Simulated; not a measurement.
Gas-phase electronic energies from the program, PBE0-D4/def2-TZVP geometries. CCSD(T)/CBS is the MP2 limit (def2-TZVPP, def2-QZVPP) plus CCSD(T) − MP2 in def2-TZVPP, frozen cores. This one scheme is used for every species. Functionals use def2-TZVPP. B3LYP here is the variant with VWN-RPA as its local correlation; programs differ in this. Each species was taken in one conformer, which may not be the lowest.

`CC[SiH2][AlH2]` + `O[SiH3]` → `CC[SiH2]O[SiH3]` + `[AlH3]`  (cleavage of the Si–Al bond)

```json
{"level": "PBE0-D4", "ΔE (kJ/mol)": "-93.7"}
{"level": "PBE", "ΔE (kJ/mol)": "-81.0"}
{"level": "B3LYP", "ΔE (kJ/mol)": "-109.3"}
{"level": "CCSD/def2-TZVPP", "ΔE (kJ/mol)": "-113.6"}
{"level": "MP2/def2-QZVPP", "ΔE (kJ/mol)": "-119.7"}
{"level": "SCS-MP2/def2-QZVPP", "ΔE (kJ/mol)": "-123.5"}
{"level": "MP2/CBS(def2)", "ΔE (kJ/mol)": "-119.2"}
{"level": "CCSD/CBS(def2)", "ΔE (kJ/mol)": "-114.5"}
```

Q: What does CCSD(T)/CBS give? (An estimate is asked.)

A: the program gave: -111.0 kJ/mol. The listed levels differ from it by 17.3, 30.0, 1.7, -2.6, -8.7, -12.5, -8.2, -3.5 kJ/mol.

Largest T1 diagnostic among the species: 0.011.

The D4 term adds −5.4 kJ/mol with B3LYP and −3.2 kJ/mol with PBE0; it sums over pairs of atoms, weighted by their polarisabilities, and B3LYP, whose exchange is more repulsive, gets the larger term. From PBE to PBE0 (25 % exact exchange), in def2-TZVPP and without D4, ΔE moves by −9.5 kJ/mol.

CCSD(T)/CBS has its own doubt, a few kJ/mol and more with outer-core shells, so smaller differences from it don't rank the levels.

Wall times of runs on species here (4 to 15 atoms): PBE0-D4/def2-TZVPP single point (4 runs), 0.35 to 3.4 s each on 2 to 4 threads, plus one NVIDIA H100 GPU for one of the runs; PBE0-D4/def2-TZVP relaxation (4 runs), 1.1 to 33 s each on 2 to 4 threads, plus one NVIDIA H100 GPU for one of the runs. They ran on AMD EPYC 7R13 or Arm Neoverse V1 (where recorded). Some hosts and some GPUs were shared, so the times are rough. The program was a development build.
